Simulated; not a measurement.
`CSBO` + H₂Te → `OB[TeH]` + CH₃SH  (ligand exchange at a B–S bond)

Isolated molecules relaxed with PBE0-D4/def2-TZVP; ΔE leaves out vibrations. CBS: MP2 limit from def2 TZ/QZ plus the TZ coupled-cluster correction, frozen cores. This one scheme is used for every species. DFT in def2-TZVPP. HSE06 is defined as in plane-wave codes. Elements past krypton have def2 core potentials. For Te outer-core shells are correlated without core-valence functions, which leaves a few kJ/mol of doubt a bond. One conformer a species, not always the lowest.

| level | ΔE (kcal/mol) |
| --- | --- |
| B97M-V | 8.6 |
| BHLYP-D4 | 6.5 |
| ωB97X-V | 6.8 |
| ωB97M-V | 6.9 |
| r2SCANh | 6.4 |
| HSE06 | 6.2 |
| BHLYP | 6.7 |
| MP2/def2-SVP | 8.0 |

What does CCSD(T)/CBS give? (Estimate.)

The program gave: +5.4 kcal/mol. The listed levels differ from it by 3.2, 1.1, 1.4, 1.5, 1.0, 0.8, 1.3, 2.6 kcal/mol.

Largest T1 diagnostic among the species: 0.013.

At CCSD(T), def2-SVP lies +2.8 kcal/mol from the extrapolated value and def2-TZVPP +0.6 kcal/mol. Leaving LDA and LC-ωPBE aside and taking each functional with its dispersion term where it has one, the values, not all of them listed here, spread over 2.6 kcal/mol, from PBE-QIDH to B97M-V. LDA lies +1.5 kcal/mol from PBE without D4.

CCSD(T)/CBS has its own doubt, a few kJ/mol and more with outer-core shells, so smaller differences from it don't rank the levels.

Wall times of runs on species here (3 to 9 atoms): CCSD(T)/def2-SVP single point (4 runs), 0.2 to 8 s each; PBE0-D4/def2-TZVP vibrational analysis (4 runs), 1.5 s to 1.7 min each. They ran on 2 to 4 threads of various Arm Neoverse and Intel Xeon processors (where recorded). Some hosts were shared, so the times are rough. The program was a development build.
